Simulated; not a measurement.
All-electron atom: the fluorine ion F3+ in [He] 2s2 2p2 (the NIST ground configuration). Calculated with a radial shooting solver on a logarithmic mesh with Libxc functionals: scalar-relativistic Kohn-Sham, r2SCAN, spin-polarised, spherical densities, finite nucleus; open shells are filled with parallel spins first; meta-GGA in the generalised Kohn-Sham scheme; Fermi nuclear charge, rms radius 2.8976 fm.

Normalised radial functions P(r) = r R(r), r in bohr:

| r | 1s up | 1s down | 2s down |
|---|---|---|---|
| 0.01239 | 0.5757 | 0.5775 | 0.1502 |
| 0.01679 | 0.7495 | 0.7519 | 0.1953 |
| 0.02275 | 0.9623 | 0.9653 | 0.2502 |
| 0.03059 | 1.2054 | 1.2091 | 0.3122 |
| 0.04146 | 1.4816 | 1.4862 | 0.3808 |
| 0.05618 | 1.7604 | 1.7656 | 0.4457 |
| 0.07554 | 1.9931 | 1.9988 | 0.4900 |
| 0.1024 | 2.1325 | 2.1380 | 0.4920 |
| 0.1387 | 2.1043 | 2.1087 | 0.4179 |
| 0.1865 | 1.8734 | 1.8751 | 0.2434 |
| 0.2528 | 1.4437 | 1.4413 | -0.0520 |
| 0.3426 | 0.9194 | 0.9138 | -0.4379 |
| 0.4606 | 0.4670 | 0.4586 | -0.8177 |
| 0.6243 | 0.1705 | 0.1655 | -1.0699 |
| 0.8461 | 0.0401 | 0.0388 | -1.0696 |
| 1.138 | 0.0056 | 0.0054 | -0.8229 |
| 1.542 | 0.0004 | 0.0003 | -0.4594 |
| 2.089 | 0.0000 | 0.0000 | -0.1717 |
| 2.809 | 0.0000 | 0.0000 | -0.0399 |

1s up: eigenvalue -748.67 eV, 0 radial nodes, <r> = 0.176 bohr, 90 % of the charge inside 0.315 bohr. 1s down: eigenvalue -745.67 eV, 0 radial nodes, <r> = 0.175 bohr, 90 % of the charge inside 0.313 bohr. 2s down: eigenvalue -88.130 eV, 1 radial node at r = 0.241 bohr, <r> = 0.891 bohr, 90 % of the charge inside 1.39 bohr.

Cost: the calculation behind this took 0.07 s on one thread (processor not recorded).
